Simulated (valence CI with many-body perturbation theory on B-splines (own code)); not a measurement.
Level structure of Bh XLIV

Calculated by configuration interaction combined with many-body perturbation theory (CI+MBPT): four valence electrons over a frozen Dirac-Fock core [Kr] 4d10 4f14, a basis of 11 s, 11 p, 9 d, 7 f, 5 g, 2 h, 1 i functions for each j, with the one-electron correlation potential Σ1 (screened to all orders), the two-electron term Σ2, the three-electron term Σ3, Breit, model QED; selected single and double excitations, second order for the rest (own B-spline code, finite nucleus).

The last digits are not significant, and no measured levels were compared; by estimate large intervals hold to a few tenths of a per cent, small ones and those within an open d or f shell to about a per cent. The list stops below the first excitations out of the core. The start configuration was taken from a lighter ion of the sequence.

Levels 1 to 5 of 5, with energies above the lowest level, (5s^2 5p1/2^2) J=0. "Leading %" is the weight of the configuration and term that name the level; weights of strongly mixed levels are sums over their largest components and can fall short. In the jj column 3d3/2^4 stands for four electrons in 3d with j = 3/2.

```tsv
No.	Configuration	Term	J	E (cm⁻¹)	Leading %	Leading jj	Second component	g
1	5s2.5p2	3P	0	0	68	5s^2 5p1/2^2 (100 %)	32 % 5s2.5p2 1S	
2	5s2.5p2	3P	1	1563000	100	5s^2 5p1/2 5p3/2 (100 %)		1.497
3	5s2.5p2	1D	2	1589500	65	5s^2 5p1/2 5p3/2 (100 %)	34 % 5s2.5p2 3P	1.168
4	5s.5p3	3P°	2	2373000	48	5s 5p1/2^2 5p3/2 (99 %)	26 % 5s.5p3 5S°	1.521
5	5s.5p3	3D°	1	2462100	31	5s 5p1/2^2 5p3/2 (97 %)	30 % 5s.5p3 1P°	1.124
```

The ionisation energy to 5s2.5p 2P°_1/2 of the next ion comes out as 1887 eV. All 5 levels together are meant to be complete up to 2664000 cm⁻¹.

The calculation behind this took 84 s (wall time) on one thread of Arm Neoverse V2. The host was shared with other jobs.
